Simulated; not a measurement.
Reactions of C3H10O2Si (`CCO[SiH2]OC`).

Calculated with an electronic-structure code (gas phase, PBE0-D4/def2-TZVP geometries, no zero-point term in ΔE). CBS: MP2 limit from def2 TZ/QZ plus the TZ coupled-cluster correction, frozen cores. Elements past krypton have def2 core potentials. For In outer-core shells are correlated without core-valence functions, which leaves a few kJ/mol of doubt a bond. Scalar relativity is left out up to krypton. Each species was taken in one conformer, which may not be the lowest.

**Question.** Order these by ΔE at CCSD(T)/CBS, lowest first. (An estimate is asked.)
A. `CCO[SiH2]OC` + CH₃NH₂ → `CN[SiH2]OC` + `CCO`
B. `CCO[SiH2]OC` + `OB(F)[SiH3]` → `CO[SiH2]B(O)F` + `CCO[SiH3]`
C. `CCO[SiH2]OC` + `CSBO` → `CO[SiH2]SC` + `CCOBO`
D. `CCO[SiH2]OC` + `[CH3][Zn][PH2]` → `CCO[SiH2]P` + `C[O][Zn][CH3]`
E. `CCO[SiH2]OC` + `F[B](F)[AlH2]` → `CO[SiH2][AlH2]` + `CCOB(F)F`
F. `CCO[SiH2]OC` + `OC1BC1` → `CCO[SiH3]` + `COC1(O)BC1`
G. `CCO[SiH2]OC` + `FCCF` → `CO[SiH2]CF` + `CCOCF`
H. `CCO[SiH2]OC` + `[SH][In]([SH])[Cl]` → `CCO[SiH2]Cl` + `C[O][In]([SH])[SH]`

**Answer.** E (-40.1 kJ/mol), C (-25.1 kJ/mol), B (+21.9 kJ/mol), A (+46.5 kJ/mol), H (+92.2 kJ/mol), D (+105.6 kJ/mol), G (+141.4 kJ/mol), F (+151.2 kJ/mol).

Largest T1 diagnostic: 0.015, for `C[O][Zn][CH3]`.

Wall-clock times of runs on species here: PBE0-D4/def2-TZVP vibrational analysis (18 runs), 25 s to 5.1 min each. They ran on 2 to 4 threads of various AMD EPYC, Arm Neoverse and Intel Xeon processors (where recorded), plus one NVIDIA H100 GPU for 3 of the runs. Some shared hosts and GPUs; development build.
